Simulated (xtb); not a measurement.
CF3, charge -1, singlet, geometry from GFN2-xTB. Base run: GFN2-xTB run with xtb 6.7.1.

Geometry (Å):
```xyz
4

C      0.0102    -0.0066     0.5325
F     -0.0181     1.2779    -0.1023
F      1.1110    -0.6228    -0.1473
F     -1.0997    -0.6507    -0.1054
```
Charge -1, spin multiplicity 1.
All else is at xtb's defaults.
Base energy -16.51877 Eh.

Variants of this job, named by their change:

```
change           ΔE vs base (kJ/mol)  HOMO-LUMO gap (eV)  G_solv (kcal/mol)  SCF cycles
---------------  -------------------  ------------------  -----------------  ----------
base                            0.00                9.86                  -           9
etemp = 5000                    0.00                9.86                  -           9
gbsa = water                     [?]                9.85                [?]           8
alpb = methanol               -266.6                9.85             -63.78           9
etemp = 10000                  -1.72                9.86                  -           9
etemp = 3000                    0.00                9.86                  -           9
```

### Question
Complete the blanks.

### Answer

- gbsa = water, ΔE vs base (kJ/mol): -279.8
- gbsa = water, G_solv (kcal/mol): -66.94

ALPB and GBSA are two models with their own fitted parameters for each solvent, which aren't always the measured dielectric constant.
